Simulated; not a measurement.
Calculated with an electronic-structure code (gas phase, PBE0-D4/def2-TZVP geometries, no zero-point term in ΔE). CCSD(T)/CBS adds triple-zeta CCSD(T) − MP2 to the extrapolated MP2 energy (def2 sets, frozen cores). DFT in def2-TZVPP. For Ge outer-core shells are correlated without core-valence functions, which leaves a few kJ/mol of doubt a bond. Scalar relativity is left out up to krypton. One conformer a species, not always the lowest.

`Cl[SiH2][GeH3]` + `BCC=O` → `BC(C=O)[SiH2]Cl` + GeH₄  (formal exchange of groups at the Si–Ge bond)

```
         level  ΔE (eV)
        B2PLYP     0.01
MP2/def2-QZVPP    -0.09
```

(1) What does CCSD(T)/CBS give? (Best estimate.)

Largest T1 diagnostic among the species: 0.014.

Results:

(1) Computed: -0.02 eV. The listed levels differ from it by 0.03, -0.07 eV.

In def2-TZVPP, CCSD(T) changes the Hartree–Fock value by −0.12 eV (the triples alone add −0.03 eV) and MP2 changes it by −0.19 eV. The D4 term adds −0.09 eV with B3LYP and −0.05 eV with PBE0; it sums over pairs of atoms, weighted by their polarisabilities, and B3LYP, whose exchange is more repulsive, gets the larger term.

B3LYP here is the variant with VWN-RPA as its local correlation; programs differ in this.

CCSD(T)/CBS has its own doubt, a few kJ/mol and more with outer-core shells, so smaller differences from it don't rank the levels.

Wall times of runs on species here (5 to 12 atoms): PBE0-D4/def2-TZVPP single point (4 runs), 0.7 to 5 s each on 2 to 4 threads; PBE0-D4/def2-TZVP vibrational analysis (3 runs), 17 s to 2.7 min each on 2 threads. They ran on Arm Neoverse V1 or Arm Neoverse V2 (where recorded). Some hosts were shared with other jobs. The program was a development build.
